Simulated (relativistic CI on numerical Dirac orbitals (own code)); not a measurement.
**Hs XLVII: computed level list**

These numbers are calculated, not measured: Dirac-Coulomb-Breit CI, orbitals from a KLI potential per configuration, model QED, unscaled Slater integrals (own radial code, finite nucleus).

CI space (outside the closed core [Kr]): 4d10 4f14 5s2, 4d10 4f14 5s 5p, 4d10 4f14 5s 5d, 4d10 4f14 5s 5f, 4d10 4f14 5s 5g, 4d10 4f14 5p 5d, 4d10 4f13 5s2 5p, 4d10 4f14 5s 6s, 4d10 4f13 5s2 5d, 4d10 4f14 5p 5g, 4d10 4f14 5d 5f, 4d10 4f14 5s 6p, 4d10 4f13 5s2 5f, 4d10 4f14 5s 6d, 4d9 4f14 5s2 5p, 4d10 4f13 5s2 6s, 4d10 4f14 5p2, 4d10 4f13 5p3, 4d10 4f14 5d2, 4d10 4f13 5p 5d2, 4d10 4f14 5f2, 4d10 4f13 5p 5f2, 4d10 4f14 5p 5f, 4d10 4f13 5p2 5f, 4d10 4f14 5g2, 4d10 4f13 5p 5g2, 4d10 4f14 5d 5g, 4d10 4f13 5p 5d 5g. Double excitations out of closed p, d and f shells are left out; levels of such configurations are missing from the list, as are those of other unlisted configurations, and high levels can miss mixing partners. These lack a partner that the ground configuration has and come out too high: 4d10 4f13 5s2 5d, 4d9 4f14 5s2 5p, 4d10 4f13 5s2 6s, 4d10 4f13 5s2 5f.

```csv
No.,Configuration,Term,J,E (10³ cm⁻¹),%,Next component (%),Lifetime (s)
1,4d10 4f14 5s2,1S,0,0.0,100,,
2,4d10 4f14 5s 5p,3P°,0,752.0,100,,
3,4d10 4f14 5s 5p,3P°,1,811.4,71,29 1P°,2.63e-11
4,4d10 4f14 5p2,3P,0,1689.1,68,32 1S,5.16e-12
5,4d10 4f14 5s 5p,3P°,2,2502.8,100,,1.60e-08
6,4d10 4f14 5s 5p,1P°,1,2610.4,71,29 3P°,2.96e-13
7,4d10 4f14 5p2,3P,1,3382.1,100,,3.90e-13
8,4d10 4f14 5p2,1D,2,3394.8,64,33 3P,5.88e-13
9,4d10 4f13 5s2 5p,3D,3,3534.6,56,29 3F,2.81e-08
10,4d10 4f13 5s2 5p,3G,4,3539.7,42,33 1G,1.65e-03
11,4d10 4f13 5s2 5p,3G,3,3778.5,74,18 1F,2.41e-07
12,4d10 4f13 5s2 5p,3F,2,3791.5,41,32 1D,4.73e-12
13,4d10 4f14 5s 5d,3D,1,3810.0,100,,2.44e-13
14,4d10 4f14 5s 5d,3D,2,3840.7,68,26 1D,2.26e-13
15,4d10 4f14 5s 5d,3D,3,4114.6,100,,1.15e-12
16,4d10 4f14 5s 5d,1D,2,4165.2,69,29 3D,9.73e-13
17,4d10 4f14 5p 5d,3F°,2,4613.9,75,20 1D°,7.61e-12
18,4d10 4f14 5p 5d,3D°,1,4725.3,51,31 1P°,1.88e-13
19,4d10 4f14 5p 5d,3P°,2,4979.3,48,34 3D°,1.07e-12
20,4d10 4f14 5p 5d,3F°,3,4983.4,49,29 1F°,1.35e-12
21,4d10 4f14 5p2,3P,2,5139.3,65,35 1D,2.03e-13
22,4d10 4f14 5p2,1S,0,5197.6,68,32 3P,2.19e-13
23,4d10 4f13 5s2 5p,3G,5,5285.0,100,,1.57e-08
24,4d10 4f13 5s2 5p,1D,2,5291.4,54,42 3D,1.14e-09
25,4d10 4f13 5s2 5p,1F,3,5304.3,43,40 3D,6.39e-09
26,4d10 4f13 5s2 5p,3F,4,5318.9,71,24 1G,1.52e-08
27,4d10 4f13 5s2 5p,3D,1,5516.8,100,,2.23e-09
28,4d10 4f13 5s2 5p,3G,4,5537.1,53,42 1G,1.56e-08
29,4d10 4f13 5s2 5p,3F,2,5549.2,53,34 3D,2.96e-09
30,4d10 4f13 5s2 5p,3F,3,5561.1,49,25 1F,1.41e-08
31,4d10 4f14 5s 5f,3F°,2,5682.1,100,,6.61e-13
32,4d10 4f14 5s 5f,3F°,3,5685.3,70,29 1F°,8.29e-13
33,4d10 4f14 5s 5f,3F°,4,5761.0,100,,1.06e-12
34,4d10 4f14 5s 5f,1F°,3,5790.6,69,29 3F°,9.27e-13
35,4d10 4f14 5p 5d,3D°,2,6400.4,51,25 1D°,1.60e-13
36,4d10 4f14 5p 5d,3P°,0,6418.7,100,,1.65e-13
37,4d10 4f14 5p 5d,3P°,1,6430.3,59,37 3D°,1.62e-13
38,4d10 4f14 5p 5d,3F°,3,6439.4,49,32 1F°,1.53e-13
39,4d10 4f14 5p 5f,3G,3,6488.9,73,19 1F,7.17e-13
40,4d10 4f14 5p 5f,3F,2,6534.1,46,31 1D,7.33e-13
41,4d10 4f13 5s2 5d,3P°,2,6584.0,62,29 3D°,2.86e-13
42,4d10 4f14 5p 5f,3G,4,6597.5,42,31 1G,1.18e-12
43,4d10 4f14 5p 5f,3D,3,6598.3,53,30 3F,9.50e-13
44,4d10 4f13 5s2 5d,3H°,5,6610.5,50,40 1H°,2.40e-13
45,4d10 4f13 5s2 5d,3F°,3,6623.4,43,38 3D°,2.54e-13
```

Energies count from the lowest computed level; ° marks odd parity; lifetimes are radiative, by E1, M1, E2, M2, E3 decay to levels of this space only; some are left blank where a channel outside the calculation adds to the decay or the decay crosses a small, uncertain gap.

The mean weight of the leading LS term, summed over parents, in these 45 levels is 68 %, and that of the leading jj configuration (from the same eigenvectors) 99 %, so jj coupling describes them better and the LS labels are nominal.

At this charge energies of transitions that change n are usually good to better than 1 %, and those within a shell (Δn = 0) to a few per cent.

LS names give the leading component of a level, which can be under half, so a name can repeat, a term be missing and a line seem to break the LS rules.

Time and hardware: the calculation behind this took 4.5 s (wall time) on one thread of AMD EPYC 9R45 (Zen 5). The host was shared, so the time is rough.
